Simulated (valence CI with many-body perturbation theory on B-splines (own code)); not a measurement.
## From CI to CI+MBPT in Lv¹²⁺

Calculated by configuration interaction combined with many-body perturbation theory (CI+MBPT): four valence electrons over a frozen Dirac-Fock core [Rn] 5f14, radial functions for each j: 9 s, 9 p, 10 d, 8 f, 5 g, 3 h, 1 i, with the one-electron correlation potential Σ1 (screened to all orders), the two-electron term Σ2, the three-electron term Σ3, Breit, model QED; selected single and double excitations, second order for the rest, scaled by the run's own slope (own B-spline code, finite nucleus).

No measured levels were compared; by estimate terms of the open shell hold to 2 to 4 % of their energy, and close levels can change places. Core correlation moves these levels by up to 16000 cm⁻¹, and in measured spectra 5 to 20 % of such shifts remained as error; rates that hang on mixing are uncertain with them. The list stops below the first excitations out of the core. The start configuration was taken from a lighter ion of the sequence.

Each rung adds one term. CI alone is the Dirac-Coulomb CI over the frozen core; QED comes last and gives the full result, which names the levels. Energies are above (6d3/2^4) J=0 on the same rung, in cm⁻¹.

Levels are named by their leading jj configuration (3d3/2^4 stands for four electrons in 3d with j = 3/2), which in mixed levels can hold well under half, so a name can repeat and another be missing. Letters in brackets count levels of one name in rising energy.

| Level | CI alone |
| --- | --- |
| (6d3/2^3 6d5/2) J=1 | 46578 |
| (6d3/2^3 6d5/2) J=4 | 61946 |
| (6d3/2^3 6d5/2) J=2 | 62158 |
| (6d3/2^3 6d5/2) J=3 | 66800 |
| (6d3/2^2 6d5/2^2) J=0 [a] | 103405 |
| (6d3/2^2 6d5/2^2) J=2 [a] | 104658 |
| (6d3/2^2 6d5/2^2) J=4 [a] | 107911 |
| (6d3/2^2 6d5/2^2) J=3 [a] | 109347 |
| (6d3/2^2 6d5/2^2) J=5 | 115423 |
| (6d3/2^2 6d5/2^2) J=1 | 116862 |
| (6d3/2^2 6d5/2^2) J=6 | 119790 |
| (6d3/2^2 6d5/2^2) J=3 [b] | 122990 |
| (6d3/2^2 6d5/2^2) J=2 [b] | 123737 |
| (6d3/2^2 6d5/2^2) J=4 [b] | 124399 |
| (6d3/2^2 6d5/2^2) J=2 [c] | 136894 |
| (6d3/2^2 6d5/2^2) J=4 [c] | 143751 |

Problem. What do these energies become with core correlation, Breit and QED?

Solution. (6d3/2^3 6d5/2) J=1 49445 (+2866); (6d3/2^3 6d5/2) J=4 64571 (+2625); (6d3/2^3 6d5/2) J=2 65032 (+2874); (6d3/2^3 6d5/2) J=3 69415 (+2615); (6d3/2^2 6d5/2^2) J=0 [a] 109914 (+6509); (6d3/2^2 6d5/2^2) J=2 [a] 110491 (+5833); (6d3/2^2 6d5/2^2) J=4 [a] 113714 (+5803); (6d3/2^2 6d5/2^2) J=3 [a] 114846 (+5499); (6d3/2^2 6d5/2^2) J=5 120716 (+5293); (6d3/2^2 6d5/2^2) J=1 123188 (+6326); (6d3/2^2 6d5/2^2) J=6 125115 (+5325); (6d3/2^2 6d5/2^2) J=3 [b] 128519 (+5529); (6d3/2^2 6d5/2^2) J=2 [b] 129633 (+5896); (6d3/2^2 6d5/2^2) J=4 [b] 130040 (+5641); (6d3/2^2 6d5/2^2) J=2 [c] 143867 (+6973); (6d3/2^2 6d5/2^2) J=4 [c] 149052 (+5301).

Problem. How does the ionisation energy move along the ladder, and which term matters most?

Solution. CI alone 202.64, + Σ1 204.76, + Σ2 205.90, + Σ3 205.88, + Breit 205.75, + QED 205.79 eV. The largest step is Σ1, 2.12 eV.

The run behind this took 5.8 min of wall time on one thread of Intel Xeon at 2.3 GHz. The host was shared, so the time is rough.
